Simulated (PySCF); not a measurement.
Ground-state electric properties of a mixed set of molecules.

All values: wB97X-D/def2-SVPD (PySCF) at PBE0-D3(BJ)/def2-SVP geometries, gas phase, one conformer each. Core orbitals are frozen in the response; Δα² is half the sum of the squared differences of the principal polarisabilities. Atoms past krypton carry effective core potentials. The calculation is non-relativistic apart from the core potentials, for gallium and germanium too.

**Question.** Rank by mean static polarisability, highest first.
A. `C[C@@H](Cl)[GeH3]`
B. `C[Si](C)([O][SnH2][CH3])C`
C. `C#[C][Ga]([Cl])[Cl]`
D. `CS[Si@@H](O[SiH3])c1ccco1`
E. `CB(C)(C)<-P`
F. `CCOB(OCC)OCC`

**Answer.** D (20.01 Å³), B (17.31 Å³), F (14.74 Å³), E (12.42 Å³), C (10.98 Å³), A (10.55 Å³).

**Question.** Rank by polarisability anisotropy Δα, lowest first.
A. `CB(C)(C)<-P` (B(PH3)Me3)
B. SnH2Me(OSiMe3), `[CH3][SnH2][O][Si](C)(C)C`
C. `[CH3:1][CH2:2][O:3][B:4]([O:5][CH2:6][CH3:7])[O:8][CH2:9][CH3:10]` with C1–C2–O3–B4 84°, C2–O3–B4–O5 -179°, O3–B4–O5–C6 1°, B4–O5–C6–C7 180°, O3–B4–O8–C9 180°
D. `[CH3:1][S:2][Si@@H:3]([O:4][SiH3:5])[c:6]1[cH:7][cH:8][cH:9][o:10]1` with C1–S2–Si3–O4 78°, S2–Si3–O4–Si5 83°, S2–Si3–C6–C7 32°
E. GaCl2(CCH), `C#[C][Ga]([Cl])[Cl]`
F. `[CH3:1][C:2]#[C:3][CH2:4][CH:5]1[CH2:6][CH2:7][CH2:8]1` with C3–C4–C5–C6 66°, C4–C5–C6–C7 141°, C5–C6–C7–C8 -19°, C6–C7–C8–C5 19°, C4–C5–C8–C7 -142°

**Answer.** A (2.03 Å³), B (2.49 Å³), C (3.25 Å³), E (5.32 Å³), F (6.84 Å³), D (8.01 Å³).

**Question.** Rank by dipole moment, highest first.
A. `C[C@@H](Cl)[GeH3]`
B. SnH2Me(OSiMe3) (`[H][Sn]([H])([CH3])[O][Si](C)(C)C`)
C. `[CH3:1][CH2:2][O:3][B:4]([O:5][CH2:6][CH3:7])[O:8][CH2:9][CH3:10]` with C1–C2–O3–B4 84°, C2–O3–B4–O5 -179°, O3–B4–O5–C6 1°, B4–O5–C6–C7 180°, O3–B4–O8–C9 180°
D. B(PH3)Me3 (`CB(C)(C)<-P`)
E. `C#[C][Ga]([Cl])[Cl]` (GaCl2(CCH))
F. `[CH3:1][S:2][Si@@H:3]([O:4][SiH3:5])[c:6]1[cH:7][cH:8][cH:9][o:10]1` with C1–S2–Si3–O4 78°, S2–Si3–O4–Si5 83°, S2–Si3–C6–C7 32°

**Answer.** D (3.52 D), E (2.54 D), A (1.98 D), B (1.52 D), F (0.73 D), C (0.23 D).

All values together:

```json
{"SMILES": "C#[C][Ga]([Cl])[Cl]", "formula": "C2HCl2Ga", "μ (D)": "2.54", "HOMO (eV)": "-10.82", "LUMO (eV)": "-0.42", "α (Å³)": "10.98", "Δα (Å³)": "5.32", "electrons": "78", "α per electron (Å³)": "0.141", "ΔSCF removal energy (eV)": "11.22"}
{"SMILES": "[H][Sn]([H])([CH3])[O][Si](C)(C)C", "formula": "C4H14OSiSn", "μ (D)": "1.52", "HOMO (eV)": "-9.44", "LUMO (eV)": "1.44", "α (Å³)": "17.31", "Δα (Å³)": "2.49", "electrons": "110", "α per electron (Å³)": "0.157", "ΔSCF removal energy (eV)": "–"}
{"SMILES": "CS[Si@@H](O[SiH3])c1ccco1", "formula": "C5H10O2SSi2", "μ (D)": "0.73", "HOMO (eV)": "-8.71", "LUMO (eV)": "1.13", "α (Å³)": "20.01", "Δα (Å³)": "8.01", "electrons": "100", "α per electron (Å³)": "0.200", "ΔSCF removal energy (eV)": "8.75"}
{"SMILES": "C[C@@H](Cl)[GeH3]", "formula": "C2H7ClGe", "μ (D)": "1.98", "HOMO (eV)": "-9.78", "LUMO (eV)": "1.78", "α (Å³)": "10.55", "Δα (Å³)": "2.36", "electrons": "68", "α per electron (Å³)": "0.155", "ΔSCF removal energy (eV)": "10.12"}
{"SMILES": "CCOB(OCC)OCC", "formula": "C6H15BO3", "μ (D)": "0.23", "HOMO (eV)": "-9.91", "LUMO (eV)": "1.98", "α (Å³)": "14.74", "Δα (Å³)": "3.25", "electrons": "80", "α per electron (Å³)": "0.184", "ΔSCF removal energy (eV)": "10.04"}
{"SMILES": "CC#CCC1CCC1", "formula": "C8H12", "μ (D)": "0.19", "HOMO (eV)": "-8.93", "LUMO (eV)": "2.32", "α (Å³)": "13.94", "Δα (Å³)": "6.84", "electrons": "60", "α per electron (Å³)": "0.232", "ΔSCF removal energy (eV)": "9.17"}
{"SMILES": "CB(C)(C)<-P", "formula": "C3H12BP", "μ (D)": "3.52", "HOMO (eV)": "-9.69", "LUMO (eV)": "1.69", "α (Å³)": "12.42", "Δα (Å³)": "2.03", "electrons": "50", "α per electron (Å³)": "0.248", "ΔSCF removal energy (eV)": "–"}
```

Conformers: `[H][Sn]([H])([CH3])[O][Si](C)(C)C`; `[CH3:1][S:2][Si@@H:3]([O:4][SiH3:5])[c:6]1[cH:7][cH:8][cH:9][o:10]1` with C1–S2–Si3–O4 78°, S2–Si3–O4–Si5 83°, S2–Si3–C6–C7 32°; `[CH3:1][CH2:2][O:3][B:4]([O:5][CH2:6][CH3:7])[O:8][CH2:9][CH3:10]` with C1–C2–O3–B4 84°, C2–O3–B4–O5 -179°, O3–B4–O5–C6 1°, B4–O5–C6–C7 180°, O3–B4–O8–C9 180°; `[CH3:1][C:2]#[C:3][CH2:4][CH:5]1[CH2:6][CH2:7][CH2:8]1` with C3–C4–C5–C6 66°, C4–C5–C6–C7 141°, C5–C6–C7–C8 -19°, C6–C7–C8–C5 19°, C4–C5–C8–C7 -142°.

A dash marks a removal energy that wasn't run or isn't settled.

**Question.** By how much does the ΔSCF value exceed −ε(HOMO) over the species that have both?

**Answer.** By 0.05 to 0.40 eV, 0.23 eV on average, over 5 species.

Timing: 7 timed runs behind this (TDDFT wB97X-D/def2-SVPD; inputs of 6 to 25 atoms) needed 42 s to 10 min of wall time each (median 3.8 min), on one thread of various AMD EPYC and Arm Neoverse processors (where recorded). Some hosts were shared with other jobs.
